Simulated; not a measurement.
Reactions of C₄H₈Si, SMILES `C#CC[SiH2]C`.

Isolated molecules relaxed with PBE0-D4/def2-TZVP; ΔE leaves out vibrations. CBS: MP2 limit from def2 TZ/QZ plus the TZ coupled-cluster correction, frozen cores. This one scheme is used for every species. DFT in def2-TZVPP. B3LYP here is the variant with VWN-RPA as its local correlation; programs differ in this. def2 core potentials past Kr. For Br, Ge, Te outer-core shells are correlated without core-valence functions, which leaves a few kJ/mol of doubt a bond. Scalar relativity is left out up to krypton. Each species was taken in one conformer, which may not be the lowest.

```json
{"reaction": "`C#CC[SiH2]C` + HCl → `C#CCCl` + `C[SiH3]`", "ωB97M-V (kJ/mol)": "79", "ωB97X-V (kJ/mol)": "76", "B3LYP-D4 (kJ/mol)": "74", "HF/CBS(def2) (kJ/mol)": "68"}
{"reaction": "`C#CC[SiH2]C` + `CCS` → `CCS[SiH2]C` + `C#CC`", "ωB97M-V (kJ/mol)": "-59", "ωB97X-V (kJ/mol)": "-59", "B3LYP-D4 (kJ/mol)": "-60", "HF/CBS(def2) (kJ/mol)": "-59"}
{"reaction": "`C#CC[SiH2]C` + H₂ → `C[SiH2]C` + acetylene", "ωB97M-V (kJ/mol)": "-39", "ωB97X-V (kJ/mol)": "-38", "B3LYP-D4 (kJ/mol)": "-35", "HF/CBS(def2) (kJ/mol)": "-58"}
{"reaction": "`C#CC[SiH2]C` + H₂Te → `C#CC[TeH]` + `C[SiH3]`", "ωB97M-V (kJ/mol)": "45", "ωB97X-V (kJ/mol)": "44", "B3LYP-D4 (kJ/mol)": "38", "HF/CBS(def2) (kJ/mol)": "41"}
{"reaction": "`C#CC[SiH2]C` + `[OH][GeH3]` → `C[SiH2][O][GeH3]` + `C#CC`", "ωB97M-V (kJ/mol)": "-109", "ωB97X-V (kJ/mol)": "-110", "B3LYP-D4 (kJ/mol)": "-112", "HF/CBS(def2) (kJ/mol)": "-135"}
{"reaction": "`C#CC[SiH2]C` + HCl → `C[SiH2]Cl` + `C#CC`", "ωB97M-V (kJ/mol)": "-103", "ωB97X-V (kJ/mol)": "-104", "B3LYP-D4 (kJ/mol)": "-103", "HF/CBS(def2) (kJ/mol)": "-120"}
{"reaction": "`C#CC[SiH2]C` + `C[Si](N)(O)Br` → `CO[Si](C)(N)Br` + `C#CC[SiH3]`", "ωB97M-V (kJ/mol)": "99", "ωB97X-V (kJ/mol)": "93", "B3LYP-D4 (kJ/mol)": "93", "HF/CBS(def2) (kJ/mol)": "85"}
{"reaction": "`C#CC[SiH2]C` + `C#CSS` → `C#CSS[SiH2]C` + `C#CC`", "ωB97M-V (kJ/mol)": "-62", "ωB97X-V (kJ/mol)": "-62", "B3LYP-D4 (kJ/mol)": "-65", "HF/CBS(def2) (kJ/mol)": "-63"}
{"reaction": "`C#CC[SiH2]C` + `CC=S` → `C[SiH2]C(C)=S` + `C#CC`", "ωB97M-V (kJ/mol)": "-1", "ωB97X-V (kJ/mol)": "0", "B3LYP-D4 (kJ/mol)": "-3", "HF/CBS(def2) (kJ/mol)": "4"}
{"reaction": "`C#CC[SiH2]C` + `N=C(O)Cl` → `C/N=C(/O)Cl` + `C#CC[SiH3]`", "ωB97M-V (kJ/mol)": "71", "ωB97X-V (kJ/mol)": "67", "B3LYP-D4 (kJ/mol)": "65", "HF/CBS(def2) (kJ/mol)": "65"}
```

(1) Give the CCSD(T)/CBS values in the same order. (Estimate.)

Largest T1 diagnostic: 0.016, for `CC=S`.

Answers

(1) The program gave: 79, -61, -40, 37, -111, -102, 100, -66, -2, 69 kJ/mol.

Wall-clock times of runs on species here (2 to 15 atoms): PBE0-D4/def2-TZVPP single point (24 runs), 0.05 to 14 s each on 2 to 4 threads, plus one NVIDIA H100 GPU for 3 of the runs; B97M-V/def2-TZVPP single point (19 runs), 0.15 to 13 s each on 2 to 4 threads; CCSD(T)/def2-TZVPP single point (24 runs), 0.1 s to 4 min each on 2 to 4 threads, plus one NVIDIA H100 GPU for 4 of the runs; PBE0-D4/def2-TZVP vibrational analysis (19 runs), 0.15 s to 3.2 min each on 2 to 4 threads. They ran on various AMD EPYC, Arm Neoverse and Intel Xeon processors (where recorded). Some hosts and some GPUs were shared, and the program was a development build.
